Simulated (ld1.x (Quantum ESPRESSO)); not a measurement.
**Scattering properties, PAW potential for Tc**

Tc, PAW, made with ld1.x (Quantum ESPRESSO) 7.5 (PBE, scalar-relativistic). Core [Ar] 3d10, reference 4s2 4p6 4d5 5s2 5p0. Waves: 4s (bound): rcut 1.35, rcutus 1.50 bohr; 5s (bound): rcut 1.35, rcutus 1.50 bohr; 4p (bound): rcut 1.70, rcutus 1.80 bohr; 5p (bound, empty): rcut 1.70, rcutus 1.80 bohr; 4d (bound): rcut 1.60, rcutus 1.95 bohr; 4d channel at -0.05 Ry: rcut 1.60, rcutus 1.95 bohr; 4f channel at -0.2 Ry: rcut 1.50, rcutus 2.00 bohr. Local part: all-electron potential smoothed inside 1.70 bohr (lloc = -1). Core correction: Bessel-smoothed model core, default radius (core density twice the valence density). Augmentation charge: BESSEL, radius 1.20 bohr.

The phase is arctan(r·u′/u) with u = r·R(r), unwrapped; energies in Ry, scanned from -7 to 5 Ry. A pole is an energy at which the radial function vanishes at the test radius. The pseudo phase is shifted by a multiple of π to meet the all-electron one at the reference energy, and phase errors are pseudo minus all-electron; the curves can meet again beyond the range given. Levels narrower than the energy grid can be missing from the lists of poles.

```tsv
channel	radius (bohr)	reference energy (Ry)	poles, all-electron	poles, pseudo	unbroken range about the reference energy with phases within 0.05 rad	phase error 1 Ry above the reference energy (rad)
s	2.19	-0.37	-5.25	-5.25, 3.95	below 3.4	-0.016
p	2.19	-0.10	-3.05	-5.61, -3.05	above -5.5	-0.002
d	2.19	-0.49	0.43	0.43	below 3.4	-0.000
f	2.19	-0.20	4.07	4.45	below 1.9	+0.001
```

The ghost test of this file was not conclusive. Its overlap operator is not positive definite in a basis up to 400 Ry (lowest eigenvalue p -0.42), so the file is unfit for use: the generalised eigenproblem breaks down once the basis is large enough, and its test numbers describe a broken file.

Phases in the f channel:

```json
{"E (Ry)": "-7.00", "all-electron": "1.411", "pseudo": "1.411"}
{"E (Ry)": "-6.74", "all-electron": "1.409", "pseudo": "1.409"}
{"E (Ry)": "-6.48", "all-electron": "1.406", "pseudo": "1.406"}
{"E (Ry)": "-6.22", "all-electron": "1.403", "pseudo": "1.403"}
{"E (Ry)": "-5.96", "all-electron": "1.400", "pseudo": "1.400"}
{"E (Ry)": "-5.70", "all-electron": "1.397", "pseudo": "1.397"}
{"E (Ry)": "-5.44", "all-electron": "1.394", "pseudo": "1.394"}
{"E (Ry)": "-5.18", "all-electron": "1.390", "pseudo": "1.390"}
{"E (Ry)": "-4.92", "all-electron": "1.386", "pseudo": "1.387"}
{"E (Ry)": "-4.66", "all-electron": "1.382", "pseudo": "1.383"}
{"E (Ry)": "-4.40", "all-electron": "1.378", "pseudo": "1.378"}
{"E (Ry)": "-4.14", "all-electron": "1.374", "pseudo": "1.374"}
{"E (Ry)": "-3.88", "all-electron": "1.369", "pseudo": "1.369"}
{"E (Ry)": "-3.62", "all-electron": "1.363", "pseudo": "1.364"}
{"E (Ry)": "-3.36", "all-electron": "1.358", "pseudo": "1.358"}
{"E (Ry)": "-3.10", "all-electron": "1.352", "pseudo": "1.352"}
{"E (Ry)": "-2.84", "all-electron": "1.345", "pseudo": "1.345"}
{"E (Ry)": "-2.58", "all-electron": "1.337", "pseudo": "1.338"}
{"E (Ry)": "-2.32", "all-electron": "1.329", "pseudo": "1.329"}
{"E (Ry)": "-2.06", "all-electron": "1.320", "pseudo": "1.320"}
{"E (Ry)": "-1.80", "all-electron": "1.310", "pseudo": "1.310"}
{"E (Ry)": "-1.54", "all-electron": "1.299", "pseudo": "1.299"}
{"E (Ry)": "-1.28", "all-electron": "1.286", "pseudo": "1.286"}
{"E (Ry)": "-1.02", "all-electron": "1.271", "pseudo": "1.271"}
{"E (Ry)": "-0.76", "all-electron": "1.254", "pseudo": "1.254"}
{"E (Ry)": "-0.50", "all-electron": "1.234", "pseudo": "1.234"}
{"E (Ry)": "-0.24", "all-electron": "1.209", "pseudo": "1.209"}
{"E (Ry)": "0.02", "all-electron": "1.179", "pseudo": "1.179"}
{"E (Ry)": "0.28", "all-electron": "1.141", "pseudo": "1.141"}
{"E (Ry)": "0.54", "all-electron": "1.091", "pseudo": "1.092"}
{"E (Ry)": "0.80", "all-electron": "1.024", "pseudo": "1.025"}
{"E (Ry)": "1.06", "all-electron": "0.927", "pseudo": "0.930"}
{"E (Ry)": "1.32", "all-electron": "0.780", "pseudo": "0.787"}
{"E (Ry)": "1.58", "all-electron": "0.540", "pseudo": "0.559"}
{"E (Ry)": "1.84", "all-electron": "0.147", "pseudo": "0.192"}
{"E (Ry)": "2.10", "all-electron": "-0.369", "pseudo": "-0.298"}
{"E (Ry)": "2.36", "all-electron": "-0.806", "pseudo": "-0.734"}
{"E (Ry)": "2.62", "all-electron": "-1.082", "pseudo": "-1.021"}
{"E (Ry)": "2.88", "all-electron": "-1.250", "pseudo": "-1.199"}
{"E (Ry)": "3.14", "all-electron": "-1.361", "pseudo": "-1.314"}
{"E (Ry)": "3.40", "all-electron": "-1.439", "pseudo": "-1.394"}
{"E (Ry)": "3.66", "all-electron": "-1.498", "pseudo": "-1.454"}
{"E (Ry)": "3.92", "all-electron": "-1.546", "pseudo": "-1.500"}
{"E (Ry)": "4.18", "all-electron": "-1.587", "pseudo": "-1.537"}
{"E (Ry)": "4.44", "all-electron": "-1.623", "pseudo": "-1.569"}
{"E (Ry)": "4.70", "all-electron": "-1.658", "pseudo": "-1.597"}
{"E (Ry)": "4.96", "all-electron": "-1.693", "pseudo": "-1.623"}
```

Time and hardware: the run behind this took 2 s (wall time) on one thread (processor not recorded).
